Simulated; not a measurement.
Excited configurations of Po+: one electron is placed in a higher orbital outside [Hg] 6p2. The ground configuration is [Hg] 6p3. Calculated with a radial shooting solver on a logarithmic mesh with Libxc functionals: scalar-relativistic Kohn-Sham, PBE, spin-unpolarised, spherical densities, finite nucleus; Fermi nuclear charge, rms radius 5.5628 fm. Excitation = E - E(ground); binding = E(ion) - E, where the ion is the core of charge +2; n* = 2/sqrt(2 binding) in atomic units, and the quantum defect is n - n*.

[
 {"outer orbital": "5f", "excitation (eV)": "13.229", "binding (eV)": "3.770", "eigenvalue (eV)": "-2.496", "<r> (bohr)": "7.577"},
 {"outer orbital": "6d", "excitation (eV)": "9.938", "binding (eV)": "7.061", "eigenvalue (eV)": "-4.750", "<r> (bohr)": "4.567"},
 {"outer orbital": "6f", "excitation (eV)": "14.326", "binding (eV)": "2.672", "eigenvalue (eV)": "-1.940", "<r> (bohr)": "12.66"},
 {"outer orbital": "7s", "excitation (eV)": "8.352", "binding (eV)": "8.647", "eigenvalue (eV)": "-6.654", "<r> (bohr)": "4.978"},
 {"outer orbital": "7p", "excitation (eV)": "10.717", "binding (eV)": "6.281", "eigenvalue (eV)": "-4.828", "<r> (bohr)": "6.380"},
 {"outer orbital": "7d", "excitation (eV)": "13.094", "binding (eV)": "3.904", "eigenvalue (eV)": "-2.982", "<r> (bohr)": "9.535"},
 {"outer orbital": "7f", "excitation (eV)": "15.101", "binding (eV)": "1.897", "eigenvalue (eV)": "-1.464", "<r> (bohr)": "19.44"}
]

The Delta-SCF ionisation energy is 16.999 eV (NIST Atomic Spectra Database: 19 eV, semi-empirical). Self-interaction in the functional shifts the binding energies and quantum defects, so they are the method's values and not measured ones. Spin polarisation and multiplet splitting are left out, so open shells lie too high by an amount that depends on their filling. Spin-orbit splitting is averaged out at the scalar-relativistic level.

Beside tabulated values, note that spin-unpolarised runs miss the spin-polarisation part of the exchange energy of open shells, and scalar-relativistic runs lack spin-orbit coupling.

Time and hardware: 9 timed runs behind this took 0.15 to 0.22 s of wall time each (median 0.16 s), on one thread (processor not recorded).
